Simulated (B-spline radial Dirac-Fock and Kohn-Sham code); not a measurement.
# Binding energies of Gd³⁺

System: Gd³⁺, configuration [Xe] 4f7, inside a Watson sphere of charge -3 and radius 2.4 Å (a model of the Madelung potential; inside it an electron's potential energy is raised by 18.0 eV); nuclear rms radius 5.1569 fm (A = 158).

Input file task.json (cfg lists n, l and occupation; rrms is the nuclear radius in fm):

```json
{"items": [{
  "Z": 64,
  "q": 3,
  "cfg": [[1, 0, 2], [2, 0, 2], [2, 1, 6], [3, 0, 2], [3, 1, 6], [3, 2, 10], [4, 0, 2], [4, 1, 6], [4, 2, 10], [4, 3, 7], [5, 0, 2], [5, 1, 6]],
  "A": 158,
  "rrms": 5.1569,
  "watson": [-3, 2.4],
  "do": ["binding"]
}]}
```

Launch: `python xray_run.py task.json out`

Calculated with a B-spline atomic structure program, using relaxed Dirac-Fock hole states (ΔSCF) with Breit and QED corrections and a finite nucleus. Electron correlation is not included. Energies are counted from the vacuum level.

All terms are in eV, carry their sign (relaxation lowers the binding energy) and add up to the binding energy; ⟨r⟩ is the mean radius of the orbital in the initial state.

| subshell | −ε (Koopmans) | relaxation | Gaunt | retardation | self-energy | vacuum polarisation | binding energy | ⟨r⟩ (bohr) |
| --- | --- | --- | --- | --- | --- | --- | --- | --- |
| K | 50550.2 | -77.07 | -155.68 | 13.54 | -87.90 | 14.37 | 50257.5 | 0.022 |
| L1 | 8471.0 | -43.81 | -15.91 | 1.06 | -11.82 | 1.80 | 8402.3 | 0.093 |
| L2 | 8023.9 | -47.85 | -27.77 | 3.07 | 0.36 | 0.02 | 7951.7 | 0.078 |
| L3 | 7326.1 | -45.73 | -19.60 | 3.90 | -0.64 | -0.08 | 7264.0 | 0.084 |
| M1 | 1934.6 | -22.75 | -2.63 | 0.13 | -2.60 | 0.38 | 1907.2 | 0.243 |
| M2 | 1740.7 | -23.50 | -4.81 | 0.48 | 0.05 | 0.00 | 1712.9 | 0.233 |
| M3 | 1594.7 | -22.51 | -3.18 | 0.67 | -0.14 | -0.02 | 1569.5 | 0.246 |
| M4 | 1264.3 | -24.63 | -1.84 | 0.14 | 0.21 | -0.02 | 1238.2 | 0.218 |
| M5 | 1232.9 | -24.25 | -1.15 | 0.15 | 0.12 | -0.02 | 1207.8 | 0.222 |
| N1 | 419.1 | -8.77 | -0.50 | 0.03 | -0.60 | 0.09 | 409.4 | 0.553 |
| N2 | 341.7 | -8.49 | -0.93 | 0.10 | 0.02 | 0.00 | 332.4 | 0.566 |
| N3 | 309.0 | -7.86 | -0.57 | 0.14 | -0.02 | -0.01 | 300.7 | 0.594 |
| N4 | 180.1 | -7.26 | -0.20 | 0.01 | 0.05 | -0.01 | 172.7 | 0.632 |
| N5 | 174.1 | -7.04 | -0.07 | 0.02 | 0.03 | -0.01 | 167.0 | 0.642 |
| N6,7 | 26.45 | -4.91 | 0.14 | -0.02 | 0.03 | 0.00 | 21.68 | 0.831 |
| O1 | 67.67 | -1.08 | -0.07 | 0.00 | -0.10 | 0.01 | 66.44 | 1.346 |
| O2 | 43.46 | -0.92 | -0.11 | 0.01 | 0.01 | 0.00 | 42.44 | 1.486 |
| O3 | 38.69 | -0.78 | -0.06 | 0.02 | 0.00 | 0.00 | ? | 1.567 |

**Question.** Which binding energy belongs in the row of O3?

**Answer.** 37.87 eV, the sum of the terms in that row (to rounding).

For the deepest level, K (1s), the Breit terms make up -0.283 % of the binding energy, QED -0.146 % and orbital relaxation -0.153 %.

Spin-orbit splittings: 2p 687.7 eV, 3p 143.4 eV, 3d 30.42 eV, 4p 31.74 eV, 4d 5.67 eV, 5p 4.58 eV.
